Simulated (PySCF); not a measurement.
C7H5F2N.
Atom-mapped SMILES: `[CH:1]#[C:2][C@@H:3]1[C@H:4]([C:5]#[N:6])[C@H:7]1[CH:8]([F:9])[F:10]`

NICS = −σ at a ghost point: NICS(0) at the centroid of the ring atoms, NICS(1) 1 Å to either side along the normal of their mean plane, zz for the tensor component along that normal. Level: GIAO PBE0/pcSseg-1 (PySCF, non-relativistic, gas phase) on the GFN2-xTB geometry, one conformer.

Ring bond lengths (Å), with Mayer bond orders in brackets: C3–C4 1.521 (0.87), C4–C7 1.511 (0.87), C7–C3 1.504 (0.87).

**Question.** What do the NICS probes read (ppm)?

**Answer.** 
```csv
ring,type,NICS(0),"NICS(1), two faces","NICS(1)zz, two faces",rms pucker (Å),"centre to ring atoms, mean (Å)"
C3–C4–C7,3-membered carbocycle; formal bonds all single,-43.5,-9.8 / -8.5,-25.9 / -19.9,0.00,0.87
```

**Question.** What can be read from them?

**Answer.** 
- C3–C4–C7: mean NICS(1)zz -22.9 ppm, shielded. C3, C4, C7 have four or more neighbours, so the value isn't read as a sign of a π ring current. The two faces differ by 6.0 ppm, so no symmetry operation interchanges them. NICS(0) lies 34 ppm below the mean NICS(1).

**Question.** At the first NICS(1) probe listed for ring C3–C4–C7, 1 Å off the ring, how large is the induced field along the normal in 7.05 T applied along it?

**Answer.** NICSzz × B0 = -25.9 ppm × 7.05 T = -183 μT, against the applied field.

**Question.** List the ring angles and the Hirshfeld charges of the ring atoms.

**Answer.** 
- C3–C4–C7: C3 59.9° (-0.013 e), C4 59.5° (-0.012 e), C7 60.6° (-0.038 e); sum 180.0° against 180° for a flat convex ring.

**Question.** What are the shieldings of the ring atoms and their hydrogens in the same run (means over atoms taken as equivalent)?

**Answer.** 
```json
{"atoms": "C3", "environment": "propargylic carbon", "σ isotropic (ppm)": "172.2", "principal values of the symmetric part, first atom (ppm)": "144.3, 164.6, 207.7"}
{"atoms": "C4", "environment": "sp3 carbon next to a nitrile", "σ isotropic (ppm)": "177.8", "principal values of the symmetric part, first atom (ppm)": "147.7, 173.2, 212.6"}
{"atoms": "C7", "environment": "three-membered-ring carbon", "σ isotropic (ppm)": "151.6", "principal values of the symmetric part, first atom (ppm)": "119.6, 142.5, 192.5"}
{"atoms": "H on C3", "environment": "methine hydrogen", "σ isotropic (ppm)": "29.74", "principal values of the symmetric part, first atom (ppm)": "22.1, 28.9, 38.2"}
{"atoms": "H on C4", "environment": "methine hydrogen", "σ isotropic (ppm)": "29.72", "principal values of the symmetric part, first atom (ppm)": "22.7, 28.2, 38.2"}
{"atoms": "H on C7", "environment": "methine hydrogen", "σ isotropic (ppm)": "29.98", "principal values of the symmetric part, first atom (ppm)": "24.6, 29.2, 36.2"}
```

Rough CPU time on one thread of a shared machine: about 2 min (grids of density and orbitals included). This is the whole shielding run at PBE0/pcSseg-1, SCF included.

Shape of the structure used: `[CH:1]#[C:2][C@@H:3]1[C@H:4]([C:5]#[N:6])[C@H:7]1[CH:8]([F:9])[F:10]`: C4–C7–C8–F9 37°.

Run time: the PBE0/pcSseg-1 NMR shielding run behind this (15 atoms in its input) took 2 min (wall time) on one thread (processor not recorded).
